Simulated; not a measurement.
Cu(ox)(H2O)2 (C2H4CuO6), relaxed as a doublet with UKS PBE-D4/def2-SVP, starting from the GFN2-xTB geometry. Force threshold 0.03 eV/Å.

The relaxation made no stability test and no search for a lower SCF solution. No other spin state of charge 0 was run.

Start:

```xyz
13

Cu    0.714    0.536   -0.503
O     0.521   -1.010    0.959
C    -0.581   -1.200    1.452
O    -1.079   -1.618    2.445
C    -1.849   -0.625    0.261
O    -2.818   -1.309    0.296
O    -1.404    0.347   -0.332
O     0.306    0.722   -2.548
H    -0.591    1.072   -2.462
H     0.225   -0.187   -2.857
O     2.261    1.201    0.738
H     2.476    0.348    1.136
H     1.818    1.723    1.414
```

```
        step  energy (eV)  largest force component (eV/Å)  SCF passes
           1  -59024.4909                           2.119          24
           2  -59024.6772                           0.573          34
3 (rejected)  -59024.6709                           1.045          34
           4  -59024.7169                           0.402          28
           5  -59024.7455                           0.189          28
           6  -59024.7588                           0.383          28
           7  -59024.7662                           0.256          28
           8  -59024.7717                           0.169          28
           9  -59024.7733                           0.139          28
          10  -59024.7783                           0.163          31
          11  -59024.7811                           0.294          27
          12  -59024.7832                           0.068          28
          13  -59024.7837                           0.022          29
          14  -59024.7838                           0.056          29
          15  -59024.7841                           0.033          29
          16  -59024.7842                           0.022          21
```

Force components are those of the run's own axes.

End:

Cartesian coordinates in Å:
```
Cu 0.831 0.623 -0.585
O 0.632 -1.039 0.833
C -0.516 -1.062 1.367
O -0.967 -1.307 2.468
C -1.695 -0.595 0.190
O -2.613 -1.379 0.053
O -1.346 0.504 -0.331
O 0.103 0.730 -2.494
H -0.821 0.688 -2.129
H 0.203 -0.102 -2.997
O 2.236 1.024 0.848
H 1.981 0.183 1.312
H 1.971 1.733 1.466
```

By distances, no bond broke or formed. The bond that changes most is C3–C5, from 1.83 to 1.73 Å (atoms count from 1). A close non-bonded pair moves further: O7–H9, from 2.39 to 1.88 Å.

The force fell under the threshold at step 13, but the optimiser went on. No frequencies were taken in this run, so the end may be a saddle point.

It took 18 s on 4 threads of AMD EPYC 9R45 on a shared host.
